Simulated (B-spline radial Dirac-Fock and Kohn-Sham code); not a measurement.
Atomic SCF run for No

ΔSCF core binding energies without Breit or QED terms, calculated with a radial atomic solver.

Input (task.json):

```json
{"items": [{"Z": 102, "q": 0, "cfg": [[1, 0, 2], [2, 0, 2], [2, 1, 6], [3, 0, 2], [3, 1, 6], [3, 2, 10], [4, 0, 2], [4, 1, 6], [4, 2, 10], [4, 3, 14], [5, 0, 2], [5, 1, 6], [5, 2, 10], [5, 3, 14], [6, 0, 2], [6, 1, 6], [7, 0, 2]], "A": 259, "rrms": 5.8989, "do": "settings", "holes": ["K", "L3", "M5"],
  "settings": [{"rel": "dirac", "method": "hf", "nuc": "fermi", "radius_factor": 1.0, "rmax": 80.0, "h": 0.3, "order": 8, "points": 10, "c_factor": 1.0, "maxit": 60, "damp": 0.5, "ndamp": 3, "tol": 1e-08}]}]}
```

Command: `python xray2_run.py task.json out`

Ground-state iterations:

```
iter   energy (Ha)        error
   1   -36736.28658964  5.56e+00
   2   -36651.01954841  1.15e+00
   3   -36727.62733185  7.99e-01
   4   -36740.04719357  1.82e-01
   5   -36655.51417549  1.12e+00
   6   -36740.63072071  7.35e-02
   7   -36740.64281050  7.14e-02
   8   -36740.67860457  6.30e-02
   9   -36740.79385781  1.10e-02
  10   -36740.79881959  1.86e-03
  11   -36740.79899714  4.73e-04
  12   -36740.79901356  7.40e-05
  13   -36740.79901406  1.04e-05
  14   -36740.79901407  5.61e-07
```

The ground state converged in 14 iterations, with total energy -36740.79901 Ha, virial ratio 1.76629 and highest orbital energy -5.70 eV. ΔSCF binding energies: K (1s) 150269.4 eV, L3 (2p3/2) 21937.0 eV, M5 (3d5/2) 4757.5 eV.
